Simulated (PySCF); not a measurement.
Ionisation energy of Fm⁹¹⁺ by level of theory

Fm⁹¹⁺ [He] 2s2 2p5 (2P) → Fm⁹²⁺ [He] 2s2 2p4 (3P), as a difference of total energies. All numbers are calculated (PySCF 2.14, scalar relativity by spin-free X2C-1e, in an even-tempered Gaussian basis (18 s from 84 bohr⁻², ratio 2.2; 13 p from 110 bohr⁻², ratio 2.2; 5 d from 410 bohr⁻², ratio 2.4; 5 f from 620 bohr⁻², ratio 2.4; 4 g from 930 bohr⁻², ratio 2.4)). Correlated levels: nothing frozen; virtual orbitals above 40 to 60 times the deepest correlated orbital energy dropped. The calculations carry no spin-orbit coupling.

| method | ionisation energy (eV) |
| --- | --- |
| UHF | 32505.7 |
| LDA | 32494.9 |
| PBE | 32503.9 |
| PBE0 | 32504.9 |
| r2SCAN | 32513.2 |
| MN15 | 32513.8 |
| r2SCAN0 | 32511.8 |
| MP2 (all electrons) | 32507.9 |
| SCS-MP2 (all electrons) | 32507.8 |

Problem. How much does correlation contribute at MP2 (all electrons)?

Solution. 32507.9 − (32505.7) = 2.2 eV, measured against UHF.

Spin-orbit coupling is strong in these open shells (close to jj coupling). The scalar numbers leave it out and a first-order estimate fails, so it can dominate the gap to the real levels.

For this ion Breit and QED terms and the two-electron picture change, all absent here, outweigh the differences among the correlated methods.

For comparison: 30800 ± 300 eV (theoretical estimate listed by NIST; NIST Atomic Spectra Database, ionization energies).
